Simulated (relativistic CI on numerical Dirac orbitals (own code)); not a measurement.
**Calculated levels, Pa49+**

Computed by Dirac-Coulomb-Breit CI, KLI orbitals optimised for each configuration, model QED, unscaled Slater integrals (own radial code, finite nucleus).

Configurations in the expansion (outside the closed core [Ar] 3d10): 4s²4p⁶4d⁶, 4s²4p⁶4d⁵4f, 4s²4p⁵4d⁷, 4s²4p⁵4d⁶4f, 4s4p⁶4d⁷, 4s4p⁶4d⁶4f, 4s²4p⁶4d⁵5s, 4s²4p⁶4d⁴4f5s, 4s²4p⁶4d⁵5d, 4s4p⁶4d⁶5s, 4s²4p⁶4d⁵6s, 4p⁶4d⁸, 4p⁵4d⁹, 4p⁵4d⁸4f, 4s²4p⁶4d⁴5s², 4s²4p⁶4d³4f5s², 4s²4p⁵4d⁴4f5s², 4s4p⁶4d⁴4f5s². Double excitations out of closed p, d and f shells are left out; levels of such configurations are missing from the list, as are those of other unlisted configurations, and high levels can miss mixing partners.

The lowest level is 4s²4p⁶4d⁶ ³F4, with 41 % of that term; Hund's rules for 4s²4p⁶4d⁶ give ⁵D with J = 4, of which the calculation keeps J, while another term leads.

```csv
No.,Configuration,Term,J,E (cm⁻¹),%,Landé g
1,4s²4p⁶4d⁶,³F,4,0,41,1.228
2,4s²4p⁶4d⁶,³P,2,35741,37,1.246
3,4s²4p⁶4d⁶,³P,0,127554,57,
4,4s²4p⁶4d⁶,⁵D,3,395314,58,1.329
5,4s²4p⁶4d⁶,⁵D,4,399272,46,1.185
6,4s²4p⁶4d⁶,⁵D,1,419253,43,1.240
7,4s²4p⁶4d⁶,³G,5,435873,61,1.129
8,4s²4p⁶4d⁶,³H,6,436255,64,1.100
9,4s²4p⁶4d⁶,³F,2,468973,47,0.993
10,4s²4p⁶4d⁶,³D,3,476537,32,1.064
11,4s²4p⁶4d⁶,³P,0,514197,60,
12,4s²4p⁶4d⁶,³P,1,539854,70,1.258
13,4s²4p⁶4d⁶,¹G,4,541155,47,1.051
14,4s²4p⁶4d⁶,³D,2,545921,28,1.124
15,4s²4p⁶4d⁶,³F,3,548118,57,1.061
16,4s²4p⁶4d⁶,⁵D,2,818197,65,1.430
17,4s²4p⁶4d⁶,⁵D,0,832988,65,
18,4s²4p⁶4d⁶,³H,4,845356,41,1.104
19,4s²4p⁶4d⁶,⁵D,3,857563,34,1.202
20,4s²4p⁶4d⁶,³H,5,864528,61,1.090
21,4s²4p⁶4d⁶,¹I,6,880093,64,1.052
22,4s²4p⁶4d⁶,³F,3,895802,43,0.985
23,4s²4p⁶4d⁶,³D,1,902544,51,0.981
24,4s²4p⁶4d⁶,¹G,4,914867,49,1.041
25,4s²4p⁶4d⁶,³F,2,920815,35,1.048
26,4s²4p⁶4d⁶,³F,2,977773,64,0.904
27,4s²4p⁶4d⁶,³F,4,995081,62,1.158
28,4s²4p⁶4d⁶,¹D,2,1072862,75,1.025
29,4s²4p⁶4d⁶,¹S,0,1157592,78,
30,4s²4p⁶4d⁶,³P,1,1275816,59,1.494
```

Energies count from the lowest computed level.

The mean weight of the leading LS term, summed over parents, in these 30 levels is 53 %, and that of the leading jj configuration (from the same eigenvectors) 98 %, so jj coupling describes them better and the LS labels are nominal.

At this charge energies of transitions that change n are usually good to better than 1 %, and those within a shell (Δn = 0) to a few per cent.

LS names give the leading component of a level, which can be under half, so a name can repeat, a term be missing and a line seem to break the LS rules.

Run time: the calculation behind this needed 9.3 s (wall time) on one thread of Intel Xeon 6975P-C (Granite Rapids). The host was shared, so the time is rough.
